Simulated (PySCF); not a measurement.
# Radial density of Rn²⁺ (radon, charge +2)

HSE06, [Xe] 4f14 5d10 6s2 6p4, high-spin 3P determinant. All numbers are calculated (PySCF 2.14, scalar relativity through the core potential, in aug-cc-pVTZ-PP with ECP60MDF). This is the valence pseudo-density: the core potential removes the inner electrons and smooths the orbitals near the nucleus.

```
r (bohr)  4πr²ρ (e/bohr)  4πr²(ρα − ρβ)
 0.00274       1.484e-05         0.0000
 0.00461       4.060e-05         0.0000
 0.00776       0.0001048         0.0000
  0.0131       0.0002357         0.0000
  0.0220       0.0004189         0.0000
  0.0369       0.0006070         0.0000
  0.0621       0.0007138         0.0000
   0.104        0.001932         0.0000
   0.176         0.01721         0.0004
   0.296          0.3266         0.0064
   0.497           7.484         0.1421
   0.836           25.30         0.1294
    1.41           9.469         0.5785
    2.37           3.005         1.0534
    3.98          0.2147         0.0921
    6.69       0.0006542         0.0002
    11.3       1.247e-05         0.0000
```

Energies and moments cover only the electrons outside the core potential. Spin-orbit coupling is strong in this species (close to jj coupling), so the high-spin LS determinant is a model state, not a physical level.
